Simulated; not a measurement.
One group Y is varied and pulled off as a radical: Y-Te(OH). All species are isolated molecules in the gas phase. Each species was relaxed from one start; no search for lower structures was made at this level. In the def2 sets, heavy atoms carry core potentials. Strings in code marks are SMILES.

Quantity: electronic energy of homolysis of the metal–ligand bond (relaxed doublet parts, no counterpoise, zero-point or spin–orbit term), in kcal/mol.

Fragment left after the loss: `O[Te]` (neutral, multiplicity 2). Bound species: 2,2,2-trifluoroethyl: `O[Te]CC(F)(F)F` (H–O–Te–C torsion -81°, O–Te–C–C torsion 80°) (neutral, multiplicity 1), with this geometry (Å):

```xyz
10

O      2.5582     0.1555     0.2574
Te     1.1926     1.6109     0.5035
C     -0.3354     0.5481    -0.6243
C     -1.0494    -0.5209     0.1647
F     -1.8888    -1.2200    -0.6216
F     -1.7770    -0.0095     1.1692
F     -0.1815    -1.4042     0.7008
H      2.3564    -0.5188     0.9249
H      0.1924     0.0856    -1.4686
H     -1.0675     1.2733    -1.0063
```

Task: Predict the electronic energy of homolysis of the metal–ligand bond (relaxed doublet parts, no counterpoise, zero-point or spin–orbit term) from PBE-D3(BJ)/def2-TZVP // B3LYP-D3(BJ)/def2-SVP.

Result: 60.3 kcal/mol.
